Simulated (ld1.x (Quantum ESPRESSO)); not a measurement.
**Building the PAW potential for polonium (PBEsol, fully relativistic).**

```json
{
  "Element": "polonium",
  "Generator": "ld1.x (Quantum ESPRESSO) 7.5",
  "Type": "PAW",
  "Functional": "PBEsol",
  "Relativity": "fully relativistic",
  "Frozen core": "[Kr] 4d10 4f14",
  "Valence charge": "24",
  "Reference configuration": "5s2 5p6 5d10 6s2 6p4",
  "Partial waves": "5s (bound): rcut 1.05, rcutus 1.15 bohr; 6s (bound): rcut 1.05, rcutus 1.15 bohr; 5p (bound): rcut 1.30, rcutus 1.50 bohr; 6p (bound): rcut 1.30, rcutus 1.50 bohr; 5d (bound): rcut 1.50, rcutus 1.85 bohr; 5d channel at 1.8 Ry: rcut 1.50, rcutus 1.85 bohr",
  "Local potential": "all-electron potential smoothed inside 1.20 bohr (lloc = -1)",
  "Core correction": "Bessel-smoothed model core, default radius (core density twice the valence density)",
  "Augmentation charge": "BESSEL, radius 0.90 bohr"
}
```

Open shells are filled in proportion to 2j + 1 (rel_dist='average').

Poles of the logarithmic derivatives, all-electron (AE) and pseudo (PS). s: poles at -12.6, 2.7 (AE) and -12.6, 2.7 (PS) Ry. p1/2: poles at -9.2, 4.6 (AE) and -9.2, 4.6 (PS) Ry. p3/2: poles at -7.1 (AE) and -7.1 (PS) Ry. d3/2: poles at -2.1 (AE) and -2.1 (PS) Ry. d5/2: poles at -1.7 (AE) and -1.8 (PS) Ry. Test radius 1.99 bohr.

* Largest excitation error: +148 meV (all-electron minus pseudo) for 5s2 5p6 5d9 6s2 6p4, out of 7 test configurations

The ghost test of this file was not conclusive.

Timing: the calculation behind this took 4.2 s of wall time on one thread (processor not recorded).
